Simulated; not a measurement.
Consider the isomerisation: `N[SiH2][CH2][GeH3]` → `[SiH3]N[CH2][GeH3]`.

Isolated molecules relaxed with PBE0-D4/def2-TZVP; ΔE leaves out vibrations. CCSD(T)/CBS adds triple-zeta CCSD(T) − MP2 to the extrapolated MP2 energy (def2 sets, frozen cores). DFT in def2-TZVPP. B3LYP here is the variant with VWN-RPA as its local correlation; programs differ in this. For Ge outer-core shells are correlated without core-valence functions, which leaves a few kJ/mol of doubt a bond. Scalar relativity is left out up to krypton. Each species was taken in one conformer, which may not be the lowest.

```json
{"level": "PBE-D4", "ΔE (kJ/mol)": "94.1"}
{"level": "r2SCAN-D4", "ΔE (kJ/mol)": "100.9"}
{"level": "B3LYP-D4", "ΔE (kJ/mol)": "92.8"}
{"level": "ωB97M-V", "ΔE (kJ/mol)": "100.1"}
{"level": "r2SCAN", "ΔE (kJ/mol)": "100.6"}
{"level": "MP2/def2-TZVPP", "ΔE (kJ/mol)": "103.0"}
{"level": "CCSD/def2-TZVPP", "ΔE (kJ/mol)": "97.6"}
{"level": "CCSD/CBS(def2)", "ΔE (kJ/mol)": "100.6"}
```

(1) What does CCSD(T)/CBS give? (Best estimate.)

Largest T1 diagnostic among the species: 0.011.

## Answers

(1) The calculation gave: +101.2 kJ/mol. The listed levels differ from it by -7.1, -0.3, -8.4, -1.1, -0.6, 1.8, -3.6, -0.6 kJ/mol.

From PBE to PBE0 (25 % exact exchange), in def2-TZVPP and without D4, ΔE moves by +3.9 kJ/mol. In def2-TZVPP, CCSD(T) changes the Hartree–Fock value by +6.2 kJ/mol (the triples alone add +0.6 kJ/mol) and MP2 changes it by +11.1 kJ/mol.

CCSD(T)/CBS has its own doubt, a few kJ/mol and more with outer-core shells, so smaller differences from it don't rank the levels.

Wall times of runs on species here (13 atoms): PBE-D4/def2-TZVPP single point (2 runs), 2.6 to 3.4 s each; B3LYP-D4/def2-TZVPP single point (2 runs), 5.5 to 7 s each; r2SCAN-D4/def2-TZVPP single point (2 runs), 5.5 to 7 s each; wB97M-V/def2-TZVPP single point (2 runs), 13 to 16 s each; PBE0-D4/def2-TZVP relaxation (2 runs), 52 to 55 s each; CCSD(T)/def2-TZVPP single point (2 runs), 3.9 to 5.3 min each. They ran on 4 threads of Arm Neoverse V1 or Arm Neoverse V2. The hosts were shared, and the program was a development build.
